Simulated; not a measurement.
Pulling on the O4–H5 bond in H3OSb (SMILES [OH][SbH2]) (multiplicity 1 held, fragments rigid). Energies count from the point at 0.963 Å.
Geometry at that point (charge 0, multiplicity 1):
```csv
atom,x (Å),y (Å),z (Å)
Sb,-0.1399,-0.1885,0.1728
H,-1.5793,-0.0012,-0.7491
H,0.3463,-1.5010,-0.8260
O,0.8768,1.1704,-0.8710
H,1.3545,1.7530,-0.2717
```

R- and RO- levels are restricted; in cc, def2 and unpolarised 6-31G sets they are followed outwards from rest. Active spaces are followed from a long bond inwards. Levels need not reach the same state.

Correlated levels freeze the cores. Filled d and f shells under p-block atoms count as core.

Programs: an electronic-structure code. Values without a source in brackets are computed. In def2 rows elements past Kr take small-core potentials, without spin–orbit coupling.

R-PBE/def2-TZVPP gives 6.009 eV for the energy at R = 3.081 Å.

Q: Predict the shift from PBE, with its sign, for: R-r2SCAN/def2-TZVPP, R-wB97X-V/def2-TZVPP, R-MP2/def2-TZVPP, R-CCSD(T)/def2-TZVPP, SC-NEVPT2 on CASSCF(4,3)/def2-TZVPP, FIC-MRCISD+Q on CASSCF(4,3)/def2-TZVPP.

A: R-r2SCAN/def2-TZVPP 0.501; R-wB97X-V/def2-TZVPP 1.844; R-MP2/def2-TZVPP 0.004; R-CCSD(T)/def2-TZVPP -1.391; SC-NEVPT2 on CASSCF(4,3)/def2-TZVPP -0.771; FIC-MRCISD+Q on CASSCF(4,3)/def2-TZVPP -1.011 eV. 3 of 6 lie above PBE; the widest gap is to R-wB97X-V/def2-TZVPP. Restricted CCSD(T) tends to turn over on a bond stretched this far, and here it lies below both multireference levels: its value is a failure of the method, not the bond's true energy.

Doubts at one or more of the structures used: a restricted determinant that unrestricted orbitals would lower (R-PBE/def2-TZVPP, R-r2SCAN/def2-TZVPP, R-wB97X-V/def2-TZVPP, R-MP2/def2-TZVPP, R-CCSD(T)/def2-TZVPP); other coupled-cluster roots lie near (R-CCSD(T)/def2-TZVPP); T1 above 0.05 (R-CCSD(T)/def2-TZVPP); active orbitals that take no part (SC-NEVPT2 on CASSCF(4,3)/def2-TZVPP, FIC-MRCISD+Q on CASSCF(4,3)/def2-TZVPP).
